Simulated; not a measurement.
Computed with an electronic-structure code on PBE0-D4/def2-TZVP structures; ΔE is electronic, products minus reactants. CBS: MP2 limit from def2 TZ/QZ plus the TZ coupled-cluster correction, frozen cores. This one scheme is used for every species. Functionals use def2-TZVPP. One conformer a species, not always the lowest.

`CNB[SiH2]C` + `[NH2][AlH2]` → `C[SiH2]B[NH][AlH2]` + CH₃NH₂  (ligand exchange at a B–N bond)

| level | ΔE (kJ/mol) | difference from CCSD(T)/CBS |
| --- | --- | --- |
| r2SCAN-D4 | 45.5 | 2.9 |
| PBE0-D4 | 42.0 | -0.6 |
| ωB97M-V | 42.5 | -0.1 |
| PBE | 46.9 | 4.3 |
| HF/def2-TZVPP | 36.7 | -5.9 |
| CCSD/def2-TZVPP | 41.4 | -1.2 |
| HF/def2-QZVPP | 37.0 | -5.6 |
| MP2/def2-QZVPP | 43.7 | 1.1 |
| SCS-MP2/def2-QZVPP | 42.6 | 0.0 |
| CCSD/CBS(def2) | 41.8 | -0.8 |
| CCSD(T)/CBS | 42.6 | 0 |

Largest T1 diagnostic among the species: 0.013.

From PBE to PBE0 (25 % exact exchange), in def2-TZVPP and without D4, ΔE moves by −3.0 kJ/mol. The D4 term adds −3.3 kJ/mol with B3LYP and −1.9 kJ/mol with PBE0; it sums over pairs of atoms, weighted by their polarisabilities, and B3LYP, whose exchange is more repulsive, gets the larger term. In def2-TZVPP, CCSD(T) changes the Hartree–Fock value by +5.5 kJ/mol (the triples alone add +0.8 kJ/mol) and MP2 changes it by +6.6 kJ/mol.

CCSD(T)/CBS has its own doubt, a few kJ/mol and more with outer-core shells, so smaller differences from it don't rank the levels.

B3LYP here is the variant with VWN-RPA as its local correlation; programs differ in this.

Wall-clock times of runs on species here (6 to 15 atoms): PBE0-D4/def2-TZVPP single point (4 runs), 1.1 to 4.2 s each; wB97M-V/def2-TZVPP single point (4 runs), 4.1 to 16 s each; MP2/def2-QZVPP single point (3 runs), 4.9 to 34 s each; CCSD(T)/def2-TZVPP single point (4 runs), 7 s to 13 min each. They ran on 2 to 4 threads of Arm Neoverse V1 or Intel Xeon Platinum 8581C (where recorded). Some hosts were shared, so the times are rough. The program was a development build.
